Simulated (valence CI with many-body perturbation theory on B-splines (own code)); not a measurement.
The numbers below are computed, except where a source is named.
Level structure of Ts¹⁰⁴⁺

Level of theory: valence CI with perturbative core correlation (CI+MBPT): three valence electrons over a frozen Dirac-Fock core [Ne], radial functions for each j: 11 s, 11 p, 10 d, 8 f, 5 g, 2 h, with the one-electron correlation potential Σ1, the two-electron term Σ2, the three-electron term Σ3, Breit, model QED; selected CI, second order for the rest, scaled by the run's own slope (own B-spline code, finite nucleus).

The last digits are not significant, and no measured levels were compared; by estimate large intervals hold to a few tenths of a per cent, small ones and those within an open d or f shell to about a per cent. The start configuration was taken from a lighter ion of the sequence.

Levels 91 to 135 of 167, with energies above the lowest level, (3s^2 3p1/2) J=1/2. "Leading %" is the weight of the configuration and term that name the level; weights of strongly mixed levels are sums over their largest components and can fall short. In the jj column 3d3/2^4 stands for four electrons in 3d with j = 3/2.

```
No.  Configuration  Term    J  E (eV)  Leading %  Second component              Leading jj      g
 91          3p3d²   ²P°  1/2   10666         65    20 % 3p3d² ⁴D°    3p1/2 3d5/2^2 (94 %)  0.676
 92         3s3p4s   ⁴P°  3/2   10682         56   43 % 3s3p4s ²P°     3s 3p1/2 4s (100 %)  1.510
 93         3s3p4s   ²P°  1/2   10710         92                        3s 3p1/2 4s (96 %)  0.678
 94         3s3p4p    ⁴D  1/2   10784         71    22 % 3s3p4p ²P  3s 3p1/2 4p1/2 (100 %)  0.264
 95         3s3p4p    ⁴D  3/2   10811         38    36 % 3s3p4p ²D  3s 3p1/2 4p1/2 (100 %)  1.065
 96         3s3p4p    ⁴P  1/2   10849         43    32 % 3s3p4p ²S  3s 3p1/2 4p1/2 (100 %)  1.869
 97          3p²4s    ⁴P  1/2   11038         44     33 % 3p²4s ²S       3p1/2^2 4s (99 %)  1.970
 98          3p²4p   ²P°  1/2   11159         48    37 % 3p²4p ⁴D°    3p1/2^2 4p1/2 (99 %)  0.635
 99          3s²4p   ²P°  3/2   12101         99                         3s^2 4p3/2 (99 %)  1.313
100          3s²4d    ²D  3/2   12252         99                         3s^2 4d3/2 (99 %)  0.779
101         3s3p4p    ⁴P  3/2   12369         34    25 % 3s3p4p ⁴D  3s 3p1/2 4p3/2 (100 %)  1.416
102         3s3p4p    ²D  5/2   12395         43    39 % 3s3p4p ⁴D   3s 3p1/2 4p3/2 (99 %)  1.298
103         3s3p4p    ²D  3/2   12403         44    26 % 3s3p4p ²P  3s 3p1/2 4p3/2 (100 %)  1.198
104         3s3p4p    ²P  1/2   12405         45    22 % 3s3p4p ²S  3s 3p1/2 4p3/2 (100 %)  1.333
105            3p³   ²P°  3/2   12450         50      28 % 3p³ ²D°         3p3/2^3 (100 %)  1.293
106         3s3p4d   ⁴F°  3/2   12518         54   16 % 3s3p4d ²D°  3s 3p1/2 4d3/2 (100 %)  0.708
107          3s²4d    ²D  5/2   12541         98                         3s^2 4d5/2 (98 %)  1.182
108         3s3p4d   ²F°  5/2   12545         41   33 % 3s3p4d ⁴F°   3s 3p1/2 4d3/2 (98 %)  0.977
109         3s3p4d   ²D°  3/2   12551         29   21 % 3s3p4d ²P°  3s 3p1/2 4d3/2 (100 %)  0.983
110         3s3p4d   ⁴D°  1/2   12554         51   43 % 3s3p4d ²P°  3s 3p1/2 4d3/2 (100 %)  0.442
111          3s²4f   ²F°  5/2   12627         97                         3s^2 4f5/2 (97 %)  0.840
112          3p²4p   ²P°  3/2   12739         35    18 % 3p²4p ⁴D°    3p1/2^2 4p3/2 (94 %)  1.301
113          3s²4f   ²F°  7/2   12748         98                         3s^2 4f7/2 (98 %)  1.125
114          3p²3d    ²D  3/2   12798         30     27 % 3p²3d ⁴P   3p3/2^2 3d3/2 (100 %)  1.145
115         3s3p4d   ⁴D°  5/2   12806         27   23 % 3s3p4d ²F°  3s 3p1/2 4d5/2 (100 %)  1.206
116          3p²3d    ²F  7/2   12810         40     30 % 3p²3d ²G   3p3/2^2 3d3/2 (100 %)  1.067
117          3p²3d    ²F  5/2   12810         30     28 % 3p²3d ⁴D   3p3/2^2 3d3/2 (100 %)  1.107
118          3p²3d    ⁴P  1/2   12813         53     21 % 3p²3d ²P   3p3/2^2 3d3/2 (100 %)  1.791
119         3s3p4d   ²F°  7/2   12836         44   34 % 3s3p4d ⁴F°   3s 3p1/2 4d5/2 (99 %)  1.208
120         3s3p4d   ²F°  5/2   12838         32   30 % 3s3p4d ²D°  3s 3p1/2 4d5/2 (100 %)  1.166
121         3s3p4d   ²P°  3/2   12844         37   27 % 3s3p4d ²D°   3s 3p1/2 4d5/2 (95 %)  1.150
122          3p²3d    ²D  3/2   12850         71     14 % 3p²3d ⁴D   3p3/2^2 3d3/2 (100 %)  0.802
123          3p²4d    ²D  3/2   12886         38     27 % 3p²4d ⁴F    3p1/2^2 4d3/2 (86 %)  0.762
124         3s3p4f    ⁴G  5/2   12887         59    14 % 3s3p4f ⁴F  3s 3p1/2 4f5/2 (100 %)  0.736
125         3s3p4f    ²G  7/2   12916         39    34 % 3s3p4f ⁴G  3s 3p1/2 4f5/2 (100 %)  0.967
126         3s3p4f    ²F  5/2   12924         29    26 % 3s3p4f ²D  3s 3p1/2 4f5/2 (100 %)  0.994
127         3s3p4f    ⁴F  3/2   12932         39    38 % 3s3p4f ²D   3s 3p1/2 4f5/2 (86 %)  0.676
128         3s3p4f    ⁴D  7/2   13015         34    27 % 3s3p4f ⁴F  3s 3p1/2 4f7/2 (100 %)  1.183
129         3s3p4f    ²G  9/2   13044         43    31 % 3s3p4f ⁴G  3s 3p1/2 4f7/2 (100 %)  1.159
130         3s3p4f    ²G  7/2   13049         38    30 % 3s3p4f ²F  3s 3p1/2 4f7/2 (100 %)  1.072
131         3s3p4f    ²D  5/2   13049         42    28 % 3s3p4f ²F   3s 3p1/2 4f7/2 (99 %)  1.075
132          3p3d²   ⁴F°  3/2   13173         29    28 % 3p3d² ⁴D°   3p3/2 3d3/2^2 (100 %)  0.880
133          3p²4d    ²D  5/2   13181         38     17 % 3p²4d ²F    3p1/2^2 4d5/2 (98 %)  1.180
134          3p3d²   ²G°  7/2   13184         36    28 % 3p3d² ²F°   3p3/2 3d3/2^2 (100 %)  0.994
135          3p3d²   ⁴F°  5/2   13185         31    20 % 3p3d² ²D°   3p3/2 3d3/2^2 (100 %)  0.955
```

Timing: the run behind this took 92 s on one thread of Arm Neoverse V1. The host was shared with other jobs, which can slow a run.
